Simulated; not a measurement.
Valence configurations of Rn+. Method: scalar-relativistic Kohn-Sham, LDA (Slater exchange, Perdew-Wang correlation), spin-polarised, spherical densities, finite nucleus; open shells are filled with parallel spins first (spin-orbit coupling, left out, can overturn this in heavy ions); Fermi nuclear charge, rms radius 5.6915 fm; computed with a radial shooting solver on a logarithmic mesh with Libxc functionals. Energies are relative to [Hg] 6p5; eigenvalues in eV for spin up.

valence,E (eV),moment (Bohr magnetons),e(4f),e(5d),e(6p),e(6s)
[Hg] 6p5,0.000,1,-226.53,-55.843,-16.407,-31.292
[Xe] 4f14 5d10 6s1 6p6,15.023,1,-228.31,-57.505,-17.084,-32.365
[Xe] 4f14 5d9.5 6s2 6p5.5,20.307,1,-230.10,-58.501,-16.941,-32.321
[Xe] 4f14 5d9 6s2 6p6,41.419,1,-233.67,-61.146,-17.467,-33.331
[Xe] 4f13 5d10 6s2 6p6,220.67,1,-249.85,-63.127,-17.547,-33.545

NIST lists [Hg] 6p5 as the ground configuration; this level of theory agrees among the configurations tried. The energies are those of spherical high-spin densities, not of single terms.

Time and hardware: 5 timed runs behind this needed 0.35 to 0.38 s of wall time each (median 0.36 s), on one thread (processor not recorded).
